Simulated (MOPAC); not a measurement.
MOPAC input (AM1):

```
AM1 FORCE THERMO(298,298) PRECISE LET CHARGE=-1 GEO-OK AUX(PRECISION=9) THREADS=1
C4H10N

C    -0.49653337 1    1.39907523 1   -0.50463962 1
C    -0.37574419 1   -0.10182864 1   -0.38102311 1
C    -1.66636206 1   -0.69193978 1    0.14707639 1
C     0.80656396 1   -0.48525412 1    0.54777359 1
N     2.04809425 1   -0.14539880 1    0.03861172 1
H     0.45044534 1    1.82100487 1   -0.91856216 1
H    -0.67987065 1    1.86006669 1    0.49606189 1
H    -1.34445818 1    1.67942493 1   -1.17881288 1
H    -0.18160919 1   -0.53172577 1   -1.40211518 1
H    -1.59893027 1   -1.80581632 1    0.18227182 1
H    -2.53069595 1   -0.41077676 1   -0.50363717 1
H    -1.87124235 1   -0.32194811 1    1.18067548 1
H     0.65107641 1   -1.61223933 1    0.76858086 1
H     0.53919938 1   -0.03027124 1    1.57670085 1
H     2.73605579 1   -0.38117149 1    0.72458443 1
```

From the output:

```
     H   15   0.045272   0.056649   6.419612

          HEAT OF FORMATION =      14.428060 KCALS/MOLE

          ZERO POINT ENERGY      84.373 KCAL/MOL

           NORMAL COORDINATE ANALYSIS (Total motion = 1 Angstrom)

   Root No.       1         2         3         4         5         6         7         8

                 1 A       2 A       3 A       4 A       5 A       6 A       7 A       8 A

                  95.0     140.0     156.8     177.8     309.1     389.9     443.5     547.6

           1   -0.0132   -0.0015    0.0051   -0.0016    0.0295   -0.0199    0.0288    0.0051
           2    0.0270    0.0035   -0.0097   -0.0003   -0.0411   -0.0468    0.0084    0.0109
           3   -0.0027    0.0131    0.0142   -0.0000   -0.0346   -0.0135   -0.0258    0.0014
           4   -0.0129   -0.0018    0.0049   -0.0017    0.0298   -0.0207    0.0296    0.0070
           5   -0.0040   -0.0035    0.0012   -0.0018    0.0142    0.0116   -0.0157   -0.0536
           6   -0.0094   -0.0017    0.0038    0.0006   -0.0184    0.0250    0.0570    0.0076
           7    0.0173    0.0074   -0.0035    0.0081   -0.0001    0.0491   -0.0161   -0.0249
           8   -0.0156   -0.0062    0.0048   -0.0060    0.0221   -0.0165    0.0046   -0.0561
           9    0.0150    0.0002   -0.0130    0.0122    0.0354   -0.0262   -0.0089   -0.0180
          10   -0.0410   -0.0121    0.0070   -0.0138   -0.0100   -0.0143   -0.0282    0.0321
          11    0.0051    0.0044   -0.0004    0.0065    0.0062    0.0292   -0.0022    0.0371
          12   -0.0284   -0.0087    0.0055   -0.0108   -0.0299    0.0177    0.0216   -0.0282
          13    0.0561   -0.0258   -0.0122    0.0139   -0.0418   -0.0017   -0.0022   -0.0108
          14   -0.0142    0.0073    0.0035    0.0014    0.0108    0.0306   -0.0078    0.0576
          15    0.0278   -0.0193   -0.0094    0.0008    0.0434    0.0079   -0.0192    0.0405
          16   -0.0323   -0.0068    0.0118    0.0012    0.0696    0.0346    0.0016   -0.0735
          17    0.0315    0.0065   -0.0137    0.0032   -0.0568   -0.0689    0.0181    0.0420
          18   -0.0957    0.0478   -0.0470    0.1829   -0.0600   -0.0412   -0.0649    0.0032
          19   -0.0094   -0.0068   -0.0048    0.0003    0.0244   -0.0190    0.1157    0.0458
          20    0.1197   -0.0230    0.0456   -0.1660   -0.0401   -0.0579    0.0226    0.0415
          21    0.0448    0.0015    0.0478   -0.0887   -0.0321   -0.0196   -0.0574   -0.0007
          22    0.0021    0.0098    0.0078   -0.0058   -0.0066   -0.0769   -0.0278    0.0441
          23   -0.0457    0.0322   -0.0673    0.1546   -0.0752   -0.0834    0.0164    0.0466
          24    0.0493    0.0007    0.0514   -0.0984   -0.0302   -0.0180   -0.0581   -0.0017
          25   -0.0201    0.0038    0.0124   -0.0021    0.0422   -0.0305    0.0252    0.0026
          26   -0.0284   -0.0077    0.0098   -0.0104    0.0031    0.0203    0.0018   -0.0870
          27   -0.0199   -0.0058    0.0054   -0.0039   -0.0278    0.0327    0.0593   -0.0125
          28    0.0148    0.0047   -0.0142    0.0040   -0.0017    0.0529   -0.0161   -0.0246
          29   -0.0398   -0.0120    0.0149   -0.0145    0.0444   -0.0941    0.0628   -0.0197
          30    0.0619    0.0515    0.1823    0.0884    0.0645   -0.0596   -0.0358   -0.0374
          31   -0.0066   -0.0284   -0.1589   -0.0455   -0.0346    0.1167   -0.0282   -0.0330
          32   -0.0085    0.0103    0.0714    0.0133   -0.0198    0.0435    0.0330   -0.0328
          33   -0.0007   -0.0273   -0.1289   -0.0252    0.0482   -0.0370   -0.0339   -0.0378
          34    0.0682    0.0536    0.1589    0.0765    0.0116    0.0643   -0.0646   -0.0574
          35   -0.0076   -0.0204   -0.0706   -0.0203    0.0523   -0.0313   -0.0619   -0.1055
          36    0.0032   -0.0224   -0.1074   -0.0176    0.0492   -0.0395   -0.0326   -0.0384
          37   -0.0623   -0.0191    0.0114   -0.0197   -0.0134   -0.0167   -0.0403    0.0325
          38    0.0811    0.0015   -0.0138    0.0297   -0.0055    0.0389    0.0249    0.0325
          39   -0.1140   -0.0515    0.0253   -0.0363   -0.0931    0.0051   -0.0659   -0.0379
          40   -0.1444   -0.0447    0.0280   -0.0449   -0.0521   -0.0293   -0.1187    0.0337
          41   -0.0456    0.0214    0.0103   -0.0046   -0.0191    0.0372    0.0181    0.0433
          42   -0.0161    0.0045    0.0038   -0.0042   -0.0275    0.0268    0.0658   -0.0239
          43    0.0034    0.4863   -0.0438   -0.0501   -0.0467   -0.0018    0.0141   -0.0505
          44   -0.0088   -0.0885    0.0130    0.0148   -0.0506    0.0384    0.0314   -0.0272
          45    0.0038    0.2341   -0.0267   -0.0316    0.0714    0.0045   -0.0319    0.0675

   Root No.       9        10        11        12        13        14        15        16

                 9 A      10 A      11 A      12 A      13 A      14 A      15 A      16 A

                 927.2     937.6     982.6    1024.3    1039.8    1144.5    1178.6    1227.8

           1    0.0043   -0.0364   -0.0014    0.0303    0.0344   -0.0011    0.0206    0.0123
           2   -0.0028    0.0047    0.0217   -0.0107    0.0441    0.0008   -0.0059   -0.0148
           3   -0.0192    0.0045   -0.0143   -0.0273    0.0087   -0.0147   -0.0042    0.0159
           4    0.0067   -0.0008    0.0072   -0.0075   -0.0087    0.0048   -0.0155   -0.0096
           5   -0.0069    0.0067    0.0050    0.0022    0.0210   -0.0087   -0.0019    0.0385
           6   -0.0262    0.0221   -0.0030   -0.0028    0.0057    0.0318    0.0244   -0.0290
           7   -0.0017    0.0038    0.0213   -0.0253   -0.0455   -0.0002    0.0061    0.0024
           8   -0.0132    0.0184   -0.0162    0.0122   -0.0341    0.0072    0.0014   -0.0353
           9   -0.0167    0.0182    0.0130    0.0278   -0.0075   -0.0130   -0.0091    0.0225
          10    0.0140    0.0680   -0.0130   -0.0121    0.0120   -0.0189    0.0074   -0.0071
          11    0.0021   -0.0198    0.0041    0.0037   -0.0048   -0.0022   -0.0088   -0.0027
          12    0.0477   -0.0210    0.0013    0.0018   -0.0038   -0.0342   -0.0166   -0.0054
          13   -0.0079   -0.0101    0.0014    0.0001   -0.0016    0.0158   -0.0070    0.0052
          14    0.0090   -0.0067   -0.0007   -0.0050    0.0010   -0.0013    0.0069    0.0035
          15   -0.0012   -0.0105    0.0017    0.0011   -0.0031    0.0021   -0.0117    0.0014
          16   -0.0064   -0.0158    0.1429   -0.0200    0.2596    0.0044    0.0007   -0.0441
          17    0.0033   -0.0028   -0.0371    0.0109   -0.0494   -0.0007    0.0017    0.0106
          18    0.0365    0.0115    0.0251    0.0374   -0.0096    0.0253    0.0166   -0.0135
          19   -0.0969   -0.0651   -0.1455   -0.0698   -0.0190   -0.0744    0.0086    0.1143
          20    0.0036   -0.0074   -0.0421    0.0152   -0.0440    0.0004    0.0087    0.0282
          21    0.0333    0.0137    0.0224    0.0337   -0.0128    0.0226    0.0101   -0.0126
          22    0.1248   -0.0462   -0.0006    0.1932   -0.1143    0.0585    0.0625    0.0065
          23    0.0057   -0.0080   -0.0436    0.0190   -0.0521   -0.0032    0.0037    0.0262
          24    0.0365    0.0081    0.0259    0.0399   -0.0070    0.0209    0.0153   -0.0124
          25   -0.0537   -0.0704   -0.0770   -0.0355   -0.0104   -0.0687   -0.1238   -0.0755
          26    0.0497    0.0088   -0.0659   -0.0359    0.0321    0.0682    0.0827    0.2332
          27    0.0344    0.0433   -0.0084   -0.0104    0.0173    0.0952    0.1106    0.1110
          28   -0.0042    0.0064    0.0153   -0.0155   -0.0380   -0.0019    0.0027    0.0009
          29   -0.0047    0.0130    0.1576   -0.1353   -0.2046   -0.0037    0.0314    0.0132
          30    0.0273   -0.0241   -0.0264   -0.0404    0.0128    0.0213    0.0178   -0.0136
          31   -0.0418    0.0445   -0.0500    0.1042    0.0218   -0.0154   -0.0157   -0.0270
          32   -0.1009    0.1059   -0.0045    0.1852   -0.0215   -0.0388   -0.0430   -0.0077
          33    0.0280   -0.0257   -0.0265   -0.0408    0.0153    0.0157    0.0158   -0.0095
          34    0.0191   -0.0178   -0.0958    0.0025    0.0398    0.0259    0.0021   -0.0754
          35    0.0634   -0.0554   -0.1321   -0.0821    0.0331    0.0732    0.0344   -0.1392
          36    0.0243   -0.0204   -0.0249   -0.0390    0.0073    0.0217    0.0145   -0.0207
          37   -0.0033    0.0345   -0.0061   -0.0078    0.0048    0.0167   -0.0371    0.0139
          38    0.0279    0.0062   -0.0050   -0.0056    0.0011   -0.1272    0.2011   -0.0962
          39   -0.0946   -0.1982    0.0401    0.0282   -0.0305    0.0134    0.0941   -0.0635
          40   -0.1107   -0.1025    0.0217    0.0118   -0.0221    0.0504    0.0001    0.0275
          41    0.0135   -0.0136   -0.0029   -0.0079   -0.0054    0.1819   -0.1497    0.0151
          42    0.0867    0.0432   -0.0139   -0.0119    0.0085    0.0595   -0.0966   -0.0156
          43    0.0040   -0.0409    0.0084    0.0109   -0.0066   -0.0304   -0.0241    0.0127
          44    0.0628   -0.0742    0.0117    0.0177   -0.0157   -0.0965   -0.0866    0.0393
          45   -0.0237    0.0110   -0.0015   -0.0065    0.0038    0.0341    0.0307   -0.0158

   Root No.      17        18        19        20        21        22        23        24

                17 A      18 A      19 A      20 A      21 A      22 A      23 A      24 A

                1236.1    1277.6    1332.6    1391.8    1397.0    1398.4    1400.4    1401.2

           1   -0.0335   -0.0151    0.0127   -0.0048   -0.0026   -0.0065   -0.0066   -0.0016
           2    0.0089    0.0029   -0.0213   -0.0167   -0.0086   -0.0059   -0.0145    0.0073
           3   -0.0288   -0.0025   -0.0124    0.0144   -0.0054   -0.0225    0.0000   -0.0050
           4    0.0228    0.0295   -0.0300    0.0125   -0.0362    0.0133    0.0173   -0.0356
           5    0.0076   -0.0120    0.0884   -0.0046   -0.0195    0.0018    0.0119   -0.0143
           6    0.0251    0.0246    0.0541   -0.0028    0.0050   -0.0027   -0.0025    0.0059
           7   -0.0047   -0.0068    0.0024   -0.0052    0.0124   -0.0072   -0.0163   -0.0086
           8   -0.0235    0.0078   -0.0316   -0.0037   -0.0051   -0.0039    0.0095    0.0057
           9    0.0086   -0.0093   -0.0185   -0.0062    0.0091    0.0047    0.0032   -0.0167
          10   -0.0010   -0.0094    0.0184    0.0123   -0.0006    0.0102   -0.0161    0.0061
          11   -0.0052    0.0097    0.0066    0.0247   -0.0081    0.0187   -0.0195    0.0026
          12   -0.0054   -0.0072   -0.0148   -0.0184    0.0055   -0.0155    0.0199   -0.0037
          13   -0.0002   -0.0026   -0.0013   -0.0094    0.0027   -0.0087    0.0087   -0.0017
          14    0.0049    0.0028   -0.0149   -0.0234    0.0110   -0.0222    0.0187   -0.0028
          15   -0.0042    0.0090   -0.0023    0.0086   -0.0008    0.0078   -0.0097    0.0039
          16   -0.0227   -0.0113   -0.0541    0.0604    0.1419    0.0070    0.0305    0.0734
          17    0.0081    0.0015    0.0117   -0.0340   -0.0541    0.0005   -0.0192   -0.0219
          18    0.0150    0.0114    0.0154   -0.1204    0.0312    0.2356    0.0124    0.0283
          19   -0.1590   -0.0406    0.0074   -0.0754    0.0469    0.0644   -0.0171    0.0804
          20    0.0013   -0.0089    0.0432    0.0636    0.1133    0.1537    0.0929   -0.0049
          21    0.0281    0.0074    0.0218    0.0735    0.0392    0.0459    0.0588   -0.0405
          22    0.0314   -0.0138    0.1082   -0.0097    0.0462   -0.0868   -0.0279    0.0741
          23    0.0027   -0.0140    0.0467    0.1813    0.0829   -0.0847    0.0780   -0.0307
          24    0.0097    0.0082    0.0035   -0.1132   -0.0360    0.0076   -0.0622    0.0503
          25    0.3363   -0.0891    0.0338   -0.0271    0.0610   -0.0159   -0.0288    0.0466
          26    0.2039   -0.0124   -0.1680    0.0219    0.0239    0.0155   -0.0459    0.0216
          27    0.0075    0.0656   -0.1112    0.0259   -0.0077    0.0140   -0.0151   -0.0080
          28   -0.0014   -0.0050   -0.0025   -0.0051    0.0107    0.0000   -0.0048   -0.0112
          29   -0.0272   -0.0336   -0.0002    0.0162    0.0543    0.0106    0.0123    0.1321
          30    0.0114    0.0093    0.0182    0.0540   -0.0749   -0.0517   -0.0429    0.1543
          31    0.0081    0.0034   -0.0778    0.0587   -0.0689    0.0022    0.0477    0.1910
          32   -0.0210   -0.0116   -0.1161    0.0090    0.0742   -0.0154   -0.0863   -0.0225
```

The dipole moment of an ion depends on the origin.
